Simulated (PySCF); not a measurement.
Choosing a molecule for a target property.

All species are isolated and taken at one optimised geometry, non-relativistic unless stated; the electronic structure was computed with PySCF and density fitting.

Dipoles, sizes and rotational constants follow the conformer. The torsions of the flexible species, by atom-mapped SMILES:
- `[CH2:1]=[CH:2][C:3](=[CH2:4])[O:5][CH2:6][CH3:7]`: C1–C2–C3–C4 180°, C2–C3–O5–C6 180°, C3–O5–C6–C7 180°
- `[O:1]=[C:2]([OH:3])[c:4]1[cH:5][cH:6][cH:7][s+:8][cH:9]1`: O1–C2–C4–C5 180°, H–O3–C2–O1 0°
- `[cH:1]1[cH:2][cH:3][n:4]([C@@H:5]2[CH2:6][CH2:7][O:8]2)[cH:9]1`: C3–N4–C5–C6 52°
- `[CH2:1]=[CH:2][C:3](=[CH2:4])[C:5](=[CH2:6])[C:7]([NH2:8])=[O:9]`: C1–C2–C3–C4 -163°, C2–C3–C5–C6 45°, C3–C5–C7–N8 -137°, H–N8–C7–C5 3°, H–N8–C7–C5 -179°
- `[CH3:1][NH:2][SiH2:3][CH3:4]`: C1–N2–Si3–C4 -49°
- `[NH2:1][C:2](=[O:3])[C:4]1=[CH:5][CH2:6][CH2:7][CH:8]=[CH:9]1`: N1–C2–C4–C5 157°, H–N1–C2–O3 4°, H–N1–C2–O3 170°
- `[CH3:1][CH2:2][O:3][CH2:4][c:5]1[n:6][cH:7][s:8][n:9]1`: C1–C2–O3–C4 177°, C2–O3–C4–C5 -75°, O3–C4–C5–N6 -108°
- `[CH2:1]=[C:2]1[CH2:3][C@@H:4]([NH:5][CH:6]=[O:7])[C:8]1=[CH2:9]`: C3–C4–N5–C6 -125°, C4–N5–C6–O7 1°
- `[CH2:1]=[CH:2][CH2:3][C:4](=[CH2:5])[CH2:6][OH:7]`: C1–C2–C3–C4 -111°, C2–C3–C4–C5 -102°, C3–C4–C6–O7 65°, H–O7–C6–C4 59°
- `[CH3:1][CH2:2][c:3]1[n:4][s:5][n:6][c:7]1[CH2:8][OH:9]`: C1–C2–C3–N4 95°, N6–C7–C8–O9 -19°, H–O9–C8–C7 29°
- `[CH2:1]=[C:2]([CH3:3])[C:4](=[CH2:5])[CH2:6][OH:7]`: C1–C2–C4–C5 177°, C2–C4–C6–O7 63°, H–O7–C6–C4 54°
- `[CH2:1]=[CH:2][CH2:3][CH2:4][C:5]([CH3:6])=[O:7]`: C1–C2–C3–C4 -118°, C2–C3–C4–C5 -179°, C3–C4–C5–C6 -177°

The conformers of `N[SiH]1CC=CC1` aren't listed.

Problem. Wanted: HOMO–LUMO gap between 6.3 eV and 7.4 eV (PBE0/def2-SVPD) and static isotropic polarisability above 80 au (PBE0/def2-SVPD), at GFN2-xTB geometries. Which candidate meets both?
A. `C(C=C)(C(=C)C(N)=O)=C`
B. `CN[SiH2]C`
C. `c1ccn([C@@H]2CCO2)c1`
D. `N[SiH]1CC=CC1`
E. `O=C(O)c1ccc[s+]c1`
F. `C(C=C)(OCC)=C`
G. `NC(=O)C1=CCCC=C1`

Solution. C. Computed values:
```
              species  HOMO–LUMO gap  static isotropic polarisability
    O=C(O)c1ccc[s+]c1        4.66 eV                          85.7 au
     NC(=O)C1=CCCC=C1        5.20 eV                          91.6 au
C(C=C)(C(=C)C(N)=O)=C        5.46 eV                          96.9 au
        C(C=C)(OCC)=C        5.90 eV                          81.8 au
 c1ccn([C@@H]2CCO2)c1        6.78 eV                          87.9 au
            CN[SiH2]C        7.23 eV                          60.9 au
        N[SiH]1CC=CC1        7.52 eV                          77.3 au
```

Problem. Wanted: smallest rotational constant below 0.72 GHz (GFN2-xTB) and lowest singlet excitation below 4.9 eV (TDDFT PBE0/def2-SVPD), at GFN2-xTB geometries. Which candidate meets both?
A. `[C@@H]1(OCC1)n1cccc1`
B. `OC(c1c[s+]ccc1)=O`
C. `CCOCc1nscn1`
D. `NC(=O)C1=CCCC=C1`
E. `C=C1C[C@@H](NC=O)C1=C`
F. `C=C(OCC)C=C`
G. `C=CCC(=C)CO`

Solution. C. Computed values:
| species | smallest rotational constant | lowest singlet excitation |
| --- | --- | --- |
| CCOCc1nscn1 | 0.690 GHz | 4.84 eV |
| OC(c1c[s+]ccc1)=O | 0.753 GHz | 3.61 eV |
| C=C1C[C@@H](NC=O)C1=C | 0.841 GHz | 4.97 eV |
| NC(=O)C1=CCCC=C1 | 0.921 GHz | 4.44 eV |
| [C@@H]1(OCC1)n1cccc1 | 1.040 GHz | 5.93 eV |
| C=C(OCC)C=C | 1.270 GHz | 5.56 eV |
| C=CCC(=C)CO | 1.428 GHz | 6.20 eV |

Problem. Wanted: dipole moment above 3 D (PBE0/def2-SVPD) and lowest triplet excitation (Tamm–Dancoff) below 2.9 eV (TDA PBE0/def2-SVPD), at GFN2-xTB geometries. Which candidate meets both?
A. `CN[SiH2]C`
B. `C=C(C=C)C(C(=O)N)=C`
C. `C=CC(=C)OCC`
D. `CCOCc1ncsn1`
E. `C1=CN([C@@H]2CCO2)C=C1`
F. `CCc1nsnc1CO`
G. `NC(=O)C1=CCCC=C1`

Solution. G. Computed values:
```csv
species,dipole moment,lowest triplet excitation (Tamm–Dancoff)
CN[SiH2]C,0.81 D,5.60 eV
C=CC(=C)OCC,1.04 D,3.29 eV
CCOCc1ncsn1,1.81 D,3.99 eV
CCc1nsnc1CO,2.01 D,3.78 eV
C1=CN([C@@H]2CCO2)C=C1,2.64 D,4.23 eV
C=C(C=C)C(C(=O)N)=C,3.65 D,3.00 eV
NC(=O)C1=CCCC=C1,3.89 D,2.71 eV
```

Problem. Wanted: electronic spatial extent ⟨r²⟩ about the centre of nuclear charge below 1000 bohr² (PBE0/def2-SVPD) and HOMO energy below -6.6 eV (PBE0/def2-SVPD), at GFN2-xTB geometries. Which candidate meets both?
A. `CCOCc1ncsn1`
B. `C=C(C)C(=C)CO`
C. `c1ccc(C(O)=O)c[s+]1`
D. `O=C(C)CCC=C`
E. `c1ccn([C@@H]2CCO2)c1`
F. `C=CC(=C)C(=C)C(N)=O`
G. `C=CC(=C)OCC`

Solution. B. Computed values:
| species | electronic spatial extent ⟨r²⟩ about the centre of nuclear charge | HOMO energy |
| --- | --- | --- |
| C=C(C)C(=C)CO | 843 bohr² | -6.85 eV |
| C=CC(=C)OCC | 960 bohr² | -6.50 eV |
| O=C(C)CCC=C | 1125 bohr² | -7.21 eV |
| c1ccn([C@@H]2CCO2)c1 | 1187 bohr² | -6.20 eV |
| C=CC(=C)C(=C)C(N)=O | 1233 bohr² | -6.67 eV |
| c1ccc(C(O)=O)c[s+]1 | 1375 bohr² | -12.76 eV |
| CCOCc1ncsn1 | 1657 bohr² | -7.49 eV |

Run times: 13 timed runs behind this (TDDFT PBE0/def2-SVPD; inputs of 13 to 18 atoms) took 13 s to 3.4 min of wall time each (median 35 s), on one thread of various AMD EPYC, Arm Neoverse and Intel Xeon processors (where recorded). Some hosts were shared with other jobs.
